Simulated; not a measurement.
Po2+, configuration [Hg] 6p2.

All-electron calculation, Dirac Kohn-Sham, PBE, spin-unpolarised, spherical densities, finite nucleus; open shells are shared between the two j in proportion to 2j + 1; Fermi nuclear charge, rms radius 5.5628 fm. Program: a radial shooting solver on a logarithmic mesh with Libxc functionals.

Energy parts (eV):
total: -605164.80
kinetic: 710087.14
electron-nucleus: -1534680.70
Hartree: 230488.84
exchange-correlation: -11060.09

Orbitals (lengths in bohr, moments of r in powers of bohr; <r^-3> diverges for s and p1/2):
orbital	occ.	eigenvalue (eV)	<r^-3>
1s1/2	2	-93053.47	-
2s1/2	2	-16795.43	-
2p1/2	2	-16153.34	-
2p3/2	4	-13697.23	25480
3s1/2	2	-4089.648	-
3p1/2	2	-3797.213	-
3p3/2	4	-3245.407	6077
3d3/2	4	-2764.711	1070
3d5/2	6	-2648.171	863.6
4s1/2	2	-965.0820	-
4p1/2	2	-836.9627	-
4p3/2	4	-700.0697	1516
4d3/2	4	-491.2934	244.0
4d5/2	6	-465.7448	192.3
4f5/2	6	-194.2457	43.53
4f7/2	8	-188.2675	41.15
5s1/2	2	-189.5008	-
5p1/2	2	-144.3520	-
5p3/2	4	-117.2201	296.7
5d3/2	4	-53.4216	33.91
5d5/2	6	-49.9554	26.11
6s1/2	2	-33.8599	-
6p1/2	0.666667	-23.5148	-
6p3/2	1.33333	-20.2955	34.67

The highest occupied level is 6p3/2 at -20.296 eV. The electron density at the nucleus is 3.216e+06 e/bohr^3. For comparison, the ionisation energy in NIST's Atomic Spectra Database is 27 eV (semi-empirical). In exact Kohn-Sham theory the highest level is minus the ionisation energy, but local and semilocal functionals leave it too shallow, through self-interaction and a potential that decays too fast; potentials with the right tail come closer. The density falls to 0.001 e/bohr^3 at r = 4.02 bohr. Summed over all electrons, <r^2> = 52.42 bohr^2, which gives a Langevin (diamagnetic) susceptibility term of -41.5 x 10^-6 cm^3/mol.

Beside tabulated values, note that spin-unpolarised runs miss the spin-polarisation part of the exchange energy of open shells.

The calculation behind this took 0.19 s (wall time) on one thread (processor not recorded).
